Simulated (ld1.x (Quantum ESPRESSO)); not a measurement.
**Plane-wave convergence, TM potential for francium (Fr)**

```json
{
 "Element": "Fr",
 "Generator": "ld1.x (Quantum ESPRESSO) 7.5",
 "Type": "norm-conserving Troullier–Martins (Kleinman–Bylander form)",
 "Functional": "PBE",
 "Relativity": "scalar-relativistic",
 "Frozen core": "[Rn]",
 "Valence charge": "1",
 "Reference configuration": "7s1 7p0",
 "Partial waves": "7p (bound, empty): rc 4.20 bohr; 6d channel at 0.2 Ry: rc 4.10 bohr; 7s (bound): rc 4.20 bohr",
 "Local potential": "the s channel",
 "Core correction": "a·sin(br)/r model core inside 2.44 bohr"
}
```

The pseudo-atom Hamiltonian at the reference potential is diagonalised in spherical Bessel functions j_l(qr) that vanish at 20 bohr, with q² up to the cutoff. All-electron valence levels (Ry): 7p -0.0445, 7s -0.1594.

Q: How do the lowest levels (Ry) of each channel move with the cutoff, and are there ghosts?

A:

```
cutoff (Ry)     p #1     p #2    p #3     d #1    d #2     s #1    f #1  Σ f·Δε (mRy)
          8  -3.2544  -0.0424  0.0646  -0.0146  0.0642  -0.1594  0.0780           0.0
         10  -3.3579  -0.0429  0.0642  -0.0146  0.0642  -0.1594  0.0780           0.0
        400  -3.5177  -0.0435  0.0636  -0.0146  0.0642  -0.1594  0.0780           0.0
```

Result: ghost state, extra bound levels that the all-electron valence spectrum of the same l lacks: p at -47.9 eV (a true bound ghost makes a file unfit for plane-wave use); 10 mRy is reached at 6 Ry and 1 mRy at 6 Ry.

Run time: the calculation behind this took 0.77 s of wall time on one thread (processor not recorded).
